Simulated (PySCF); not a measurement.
## Computed structure and properties of Tm(OCH3)2

System: Tm(OCH3)2 (singlet in the valence; each metal's 4f electrons, 13 of them, lie in its core potential, out of spins and levels); start: template (C2v). Method: PySCF 2.14.0, RKS PBE0, Tm lcecp-0-SVP with ECP59, O def2-SVP, C def2-SVP, H def2-SVP; non-relativistic Hamiltonian with scalar-relativistic core potentials where named; density fitting; no spin-orbit coupling.

Input of the relaxation:

```python
mol = gto.M(atom='''
Tm     0.00000     0.00000    -0.31566
O      1.97050     0.00000     0.56614
C      3.25750     0.00000     1.14214
H      4.00890     0.00000     0.35254
H      3.37920     0.89000     1.75954
H      3.37920    -0.89000     1.75954
O     -1.97050     0.00000     0.56614
C     -3.25750     0.00000     1.14214
H     -4.00890     0.00000     0.35254
H     -3.37920    -0.89000     1.75954
H     -3.37920     0.89000     1.75954''',
    basis={'Tm': 'lcecp-0-SVP', 'O': 'def2-SVP', 'C': 'def2-SVP', 'H': 'def2-SVP'},
    ecp={'Tm': 'lcecp-0-SVP'},
    charge=0, spin=0)
mf = dft.RKS(mol, xc='PBE0')
mf.grids.atom_grid = (50, 194)  # f atoms: unpruned, at least (60, 302)
mf = mf.density_fit()  # fitting sets: Tm AutoAux, O def2-universal-JKFIT, C def2-universal-JKFIT, H def2-universal-JKFIT
mf.conv_tol = 1e-08; mf.max_cycle = 55
mf.kernel(dm0)  # dm0: converged density of the start geometry
# quasi-Newton relaxation in Cartesian coordinates to a largest gradient under 0.00045 Eh/bohr, steps kept in the point group
```

Run from Python with OMP_NUM_THREADS=2; the lines above give its settings. Where DIIS fails, smearing, a level shift and second-order steps follow.
It took 3 min on 2 threads of Arm Neoverse V1, on a shared host, from the converged density of the start.

Course of the relaxation:

| step | energy above end (eV) | largest force component within the symmetry (eV/Å) |
| --- | --- | --- |
| 0 | 0.2133 | 2.282 |
| 1 | 0.0426 | 0.583 |
| 2 | 0.0235 | 0.249 |
| 3 | 0.0188 | 0.153 |
| 4 | 0.0099 | 0.112 |
| 5 | 0.0070 | 0.104 |
| 6 | 0.0054 | 0.020 |
| 7 | 0.0049 | 0.017 |
| 8 | 0.0042 | 0.054 |
| 9 | 0.0033 | 0.078 |
| 10 | 0.0021 | 0.087 |
| 11 | 0.0009 | 0.059 |
| 12 | 0.0002 | 0.022 |
| 13 | 0.0000 | 0.016 |
| 14 | 0.0000 | 0.001 |

Relaxed geometry (C2v):

```xyz
11

Tm    0.0000    0.0000    0.0246
O     2.0511    0.0000    0.5988
C     3.3316    0.0000    1.0872
H     4.1015    0.0000    0.2835
H     3.5560    0.8873    1.7201
H     3.5560   -0.8873    1.7201
O    -2.0511    0.0000    0.5988
C    -3.3316    0.0000    1.0872
H    -4.1015    0.0000    0.2835
H    -3.5560   -0.8873    1.7201
H    -3.5560    0.8873    1.7201
```

| contact | Å |
| --- | --- |
| Tm1–O2 (OCH3) | 2.130 |
| Tm1–O7 (OCH3) | 2.130 |

On the finer grid (75, 302):

The HOMO is not given (4f levels lie in the core) and the LUMO is not given (4f levels lie in the core). The dipole about the centre of mass is 3.08 D, the set of Mulliken populations of Tm1 outside the core potential is s 2.12, p 6.21, d 0.68, f 0.03 and the D3(BJ) dispersion energy (not in the energies) is -0.138 eV.

| atom | Mulliken (e) | Löwdin (e) | spin (e) |
| --- | --- | --- | --- |
| Tm1 | 0.95 | 0.77 | 0.00 |
| O2 | -0.62 | -0.42 | 0.00 |
| C3 | 0.16 | 0.04 | 0.00 |
| H4 | 0.00 | 0.00 | 0.00 |
| H5 | 0.00 | 0.00 | 0.00 |
| H6 | 0.00 | 0.00 | 0.00 |
| O7 | -0.62 | -0.42 | 0.00 |
| C8 | 0.16 | 0.04 | 0.00 |
| H9 | 0.00 | 0.00 | 0.00 |
| H10 | 0.00 | 0.00 | 0.00 |
| H11 | 0.00 | 0.00 | 0.00 |

The 4f levels lie in the core potential and are missing. Their spin isn't counted.

No frequency check is given for this geometry.

Taking off one OCH3 (charge -1, singlet; the rest: singlet) in vacuum, both parts rigid, costs 8.91 eV; the small basis without counterpoise inflates it. Most of it is the attraction of opposite charges; other ways to part are cheaper, and one spin state was tried for the rest.

Rigid scan of OCH3 along the line from its metal:

distance to O2 (Å), energy (eV) and a bar:
```
     1.83      1.085 #########
     1.93      0.413 ####
     2.03      0.089 #
     2.13      0.000 
     2.23      0.067 #
     2.33      0.234 ##
     2.53      0.727 ######
     2.83      1.580 ##############
     3.23      2.616 ######################
     3.73      3.503 ##############################
```

One start shape was tried, so this needn't be the lowest isomer.

An lcecp potential fixes the number of 4f electrons, so in runs with it no electron can move into or out of that shell.
